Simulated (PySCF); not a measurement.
## C₅H₆O₂S₂: calculation and literature

Geometry:
```csv
atom,x (Å),y (Å),z (Å)
C1,-2.161,0.274,0.047
S2,-1.080,-1.008,-0.566
O3,-1.346,-2.212,0.215
O4,-1.179,-1.003,-2.022
C5,0.541,-0.443,-0.137
C6,1.313,0.442,-0.940
C7,2.532,0.692,-0.371
S8,2.732,-0.156,1.113
C9,1.178,-0.859,1.004
H10,-3.176,-0.054,-0.221
H11,-2.054,0.346,1.136
H12,-1.920,1.221,-0.451
H13,0.975,0.842,-1.896
H14,3.337,1.318,-0.755
H15,0.798,-1.553,1.753
```

- geometry: PBE0-D3(BJ)/def2-SVP
- PBE0/pcSseg-1 with gauge-including orbitals
- run in PySCF
- isolated molecule, non-relativistic Hamiltonian, one averaged value for each set of equivalent atoms, single conformer

Reference values: estimated from measurements, as parent shift plus tabulated substituent increment (solution, not stated per compound (mostly CDCl3 or CCl4); Pretsch, Buehlmann, Badertscher, Structure Determination of Organic Compounds, 4th ed. (2009)).
```
atoms  quantity  reference  computed  computed, scaled
  H15      δ ¹H       8.16      7.84              7.65
  H14      δ ¹H       7.66      7.24              7.08
  H13      δ ¹H       7.44      7.45              7.28
```

Computed shifts are σ(ref) − σ with the named reference compound (TMS for H and C) calculated as an isolated molecule at the same level. The measured values may be among those fitted. Scaled to experiment by linear calibration (H and C: mostly CDCl3 data, vs TMS): ¹H (scatter 0.21 ppm rms, 0.22 ppm with the 3 outliers that the fit left out). Occasional misses reach two or three times the rms, and more in compound classes unlike the fitted ones.

Question: How far are the unscaled ¹H shifts from the references?

Answer: Mean signed difference -0.24 ppm, mean absolute 0.25 ppm over 3 comparisons; the largest is -0.42 ppm at H14 (hydrogen on an aromatic CH next to the ring sulfur).

The PBE0/pcSseg-1 NMR shielding run behind this (15 atoms in its input) needed 35 s of wall time on one thread (processor not recorded).
